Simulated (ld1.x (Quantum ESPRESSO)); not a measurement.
Cutoff test, neptunium (Np), PAW

```json
{
 "Element": "Np",
 "Generator": "ld1.x (Quantum ESPRESSO) 7.5",
 "Type": "PAW",
 "Functional": "PBE",
 "Relativity": "scalar-relativistic",
 "Frozen core": "[Xe] 4f14 5d10",
 "Valence charge": "15",
 "Reference configuration": "5f4 6s2 6p6 6d1 7s1.5 7p0 (charge +0.5)",
 "Partial waves": "6s (bound): rcut 1.90, rcutus 2.55 bohr; 7s (bound): rcut 1.90, rcutus 2.55 bohr; 6p (bound): rcut 2.35, rcutus 2.60 bohr; 7p (bound, empty): rcut 2.35, rcutus 2.60 bohr; 6d (bound): rcut 2.95, rcutus 3.50 bohr; 6d channel at 0.25 Ry: rcut 2.95, rcutus 3.50 bohr; 5f (bound): rcut 1.30, rcutus 1.75 bohr; 5f channel at -0.1 Ry: rcut 1.30, rcutus 1.75 bohr",
 "Local potential": "all-electron potential smoothed inside 3.25 bohr (lloc = -2)",
 "Core correction": "Bessel-smoothed model core inside 1.30 bohr",
 "Augmentation charge": "BESSEL, radius 1.30 bohr"
}
```

The pseudo-atom Hamiltonian at the reference potential is diagonalised in spherical Bessel functions j_l(qr) that vanish at 20 bohr, with q² up to the cutoff. All-electron valence levels (Ry): 6s -3.8886, 7s -0.4993, 6p -1.9805, 7p -0.2326, 6d -0.3650, 5f -0.5299.

Q: How do the lowest levels (Ry) of each channel move with the cutoff, and are there ghosts?

A:

| cutoff (Ry) | s #1 | s #2 | s #3 | p #1 | p #2 | p #3 | d #1 | d #2 | f #1 | f #2 | Σ f·Δε (mRy) |
| --- | --- | --- | --- | --- | --- | --- | --- | --- | --- | --- | --- |
| 8 | -3.8869 | -0.4702 | -0.0940 | -1.9674 | -0.2168 | -0.0297 | -0.3647 | -0.0420 | 0.0128 | 0.1037 | 2296.4 |
| 12 | -3.8881 | -0.4955 | -0.0991 | -1.9799 | -0.2259 | -0.0326 | -0.3650 | -0.0422 | 0.0121 | 0.1005 | 2178.4 |
| 21 | -3.8885 | -0.4993 | -0.0999 | -1.9804 | -0.2325 | -0.0348 | -0.3651 | -0.0422 | -0.0861 | 0.0197 | 1775.8 |
| 30 | -3.8886 | -0.4994 | -0.0999 | -1.9805 | -0.2326 | -0.0348 | -0.3651 | -0.0422 | -0.4582 | 0.0149 | 287.1 |
| 40 | -3.8886 | -0.4994 | -0.0999 | -1.9805 | -0.2326 | -0.0348 | -0.3651 | -0.0422 | -0.5252 | 0.0147 | 18.9 |
| 50 | -3.8886 | -0.4994 | -0.0999 | -1.9805 | -0.2326 | -0.0348 | -0.3651 | -0.0422 | -0.5287 | 0.0147 | 4.8 |
| 70 | -3.8886 | -0.4994 | -0.0999 | -1.9805 | -0.2326 | -0.0348 | -0.3651 | -0.0422 | -0.5297 | 0.0147 | 0.7 |
| 90 | -3.8886 | -0.4994 | -0.0999 | -1.9805 | -0.2326 | -0.0348 | -0.3651 | -0.0422 | -0.5298 | 0.0147 | 0.4 |
| 400 | -3.8886 | -0.4994 | -0.0999 | -1.9805 | -0.2326 | -0.0348 | -0.3651 | -0.0422 | -0.5299 | 0.0147 | 0.0 |

Result: no extra level below or beside the all-electron valence levels (s, p, d, f tested); 10 mRy is reached at 45 Ry and 1 mRy at 70 Ry.

Test run stopped at test 4 of 7 (negative rho).

Cost: the calculation behind this needed 2 s on one thread (processor not recorded).
